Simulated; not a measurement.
A nudged elastic band was laid between two geometries of F3HSi + H2 (7 atoms, charge 0, multiplicity 1).

These are results of RKS CAM-B3LYP-D4/cc-pVDZ, not measurements.

```
movable images  : 5
climbing image  : yes
spring          : 5.0 eV/Å²
optimiser       : quadratic models (default)
start path      : through a guess of the saddle point
force threshold : 0.03 eV/Å
iteration limit : 60
end points      : relaxed
```

Initial state:

```xyz
7
Properties=species:S:1:pos:R:3
Si 0.021 1.106 -0.499
F 0.697 -0.247 0.083
F -1.017 0.679 -1.663
F -0.823 1.792 0.696
H 1.049 2.017 -1.014
H 0.146 -2.341 1.045
H -0.072 -3.006 1.351
```

Final state:

```xyz
7
Properties=species:S:1:pos:R:3
Si -0.299 0.164 -0.637
F 1.290 -0.802 1.322
F -1.415 0.873 -1.594
F -0.751 0.580 0.902
H 1.003 0.789 -0.938
H 0.615 -0.308 1.743
H -0.442 -1.296 -0.798
```

What changes between the two ends?

Bonds broken: Si1–F2, H6–H7. Bonds formed: Si1–H7, F2–H6. F3HSi + H2 becomes F2H2Si + FH.

What energy profile does the band end with?

The forces met the threshold. The highest image is number 4 of 0 to 6, 217.8 kJ/mol above the first end and 128.6 kJ/mol above the last; the last end lies 89.2 kJ/mol above the first. Neighbouring images differ by up to 1.6 eV, so the band resolves the path poorly. A vibrational analysis at the climbing image gives one clearly imaginary mode, 1114i cm⁻¹: a first-order saddle point. The orbitals stay closed-shell, which can raise the energy where a bond breaks towards radicals; this wasn't checked here.

```json
{"image": "0", "path coordinate (Å)": "0.00", "energy (kJ/mol)": "0.0", "Si1–F2 (Å)": "1.62", "H6–H7 (Å)": "0.76", "Si1–H7 (Å)": "4.51"}
{"image": "1", "path coordinate (Å)": "1.02", "energy (kJ/mol)": "0.4", "Si1–F2 (Å)": "1.62", "H6–H7 (Å)": "0.76", "Si1–H7 (Å)": "4.04"}
{"image": "2", "path coordinate (Å)": "2.05", "energy (kJ/mol)": "2.4", "Si1–F2 (Å)": "1.62", "H6–H7 (Å)": "0.76", "Si1–H7 (Å)": "3.20"}
{"image": "3", "path coordinate (Å)": "3.07", "energy (kJ/mol)": "59.1", "Si1–F2 (Å)": "1.64", "H6–H7 (Å)": "0.76", "Si1–H7 (Å)": "2.42"}
{"image": "4", "path coordinate (Å)": "4.09", "energy (kJ/mol)": "217.8", "Si1–F2 (Å)": "1.90", "H6–H7 (Å)": "0.98", "Si1–H7 (Å)": "1.69"}
{"image": "5", "path coordinate (Å)": "5.35", "energy (kJ/mol)": "107.6", "Si1–F2 (Å)": "2.57", "H6–H7 (Å)": "2.15", "Si1–H7 (Å)": "1.48"}
{"image": "6", "path coordinate (Å)": "6.61", "energy (kJ/mol)": "89.2", "Si1–F2 (Å)": "2.70", "H6–H7 (Å)": "2.92", "Si1–H7 (Å)": "1.47"}
```

What is the geometry of the highest image?


```xyz
7
Properties=species:S:1:pos:R:3
Si -0.071 0.355 -0.231
F 1.141 -0.354 1.043
F -1.183 0.237 -1.435
F -0.867 1.196 0.905
H 1.040 1.013 -0.931
H 0.343 -1.160 0.639
H -0.403 -1.287 0.010
```

Time of the run: 110 s on 2 threads of Arm Neoverse V1 (shared host), peak memory 0.19 GiB.
